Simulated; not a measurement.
Q: All-electron atom: Cf+ in [Rn] 5f10 7s1. Method: scalar-relativistic Kohn-Sham, LDA (Slater exchange, Perdew-Wang correlation), spin-polarised, spherical densities, finite nucleus; open shells are filled with parallel spins first (spin-orbit coupling, left out, can overturn this in heavy ions); Fermi nuclear charge, rms radius 5.84 fm (estimated from 0.836 A^(1/3) + 0.57 fm); computed with a radial shooting solver on a logarithmic mesh with Libxc functionals. Some entries of the table are withheld. Estimate them.

| orbital | occ. | eigenvalue (eV) | r(max) (bohr) | <r> (bohr) |
|---|---|---|---|---|
| 1s up | 1 | -135394.8 | 0.007219 | 0.01241 |
| 1s down | 1 | -135394.8 | 0.007219 | 0.01241 |
| 2s up | 1 | -25956.60 | 0.04373 | 0.05202 |
| 2s down | 1 | -25956.56 | 0.04373 | 0.05202 |
| 2p up | 3 | -21069.91 | 0.03807 | 0.04936 |
| 2p down | 3 | -21069.87 | 0.03807 | 0.04936 |
| 3s up | 1 | -6688.957 | 0.1243 | 0.1344 |
| 3s down | 1 | -6688.461 | 0.1243 | 0.1344 |
| 3p up | 3 | -5352.063 | 0.1287 | 0.1401 |
| 3p down | 3 | -5351.545 | 0.1287 | 0.1401 |
| 3d up | 5 | -4299.320 | 0.1055 | 0.1279 |
| 3d down | 5 | -4298.896 | 0.1055 | 0.1278 |
| 4s up | 1 | -1768.898 | 0.2759 | 0.2891 |
| 4s down | 1 | -1768.528 | 0.2759 | 0.2891 |
| 4p up | 3 | -1333.131 | 0.2979 | 0.3142 |
| 4p down | 3 | -1332.786 | 0.2980 | 0.3142 |
| 4d up | 5 | -932.7107 | 0.3004 | 0.3249 |
| 4d down | 5 | -932.3306 | 0.3004 | 0.3248 |
| 4f up | 7 | -522.3431 | 0.2574 | 0.3157 |
| 4f down | 7 | -521.8183 | 0.2575 | 0.3156 |
| 5s up | 1 | -408.7989 | 0.5634 | 0.5894 |
| 5s down | 1 | -407.2307 | 0.5630 | 0.5887 |
| 5p up | 3 | -269.6421 | 0.6296 | 0.6672 |
| 5p down | 3 | -267.7069 | 0.6290 | 0.6663 |
| 5d up | 5 | -134.0632 | 0.7042 | 0.7737 |
| 5d down | 5 | -131.8442 | 0.7031 | 0.7727 |
| 6s up | 1 | -63.9187 | 1.185 | 1.300 |
| 6s down | 1 | -61.9179 | 1.187 | 1.306 |
| 6p up | 3 | (1) | 1.441 | (2) |
| 6p down | 3 | (3) | 1.449 | (4) |
| 5f up | 7 | -11.8133 | 0.8724 | 1.185 |
| 7s up | 1 | -10.0041 | 3.074 | (5) |
| 5f down | 3 | -9.6828 | 0.8721 | 1.208 |
| 7s down | 0 | -9.0539 | 3.101 | (6) |

A: 
(1) 6p up eigenvalue (eV): -31.7124
(2) 6p up <r> (bohr): 1.650
(3) 6p down eigenvalue (eV): -30.1802
(4) 6p down <r> (bohr): 1.663
(5) 7s up <r> (bohr): 3.507
(6) 7s down <r> (bohr): 3.584

The calculation behind this took 4.8 s of wall time on one thread (processor not recorded).
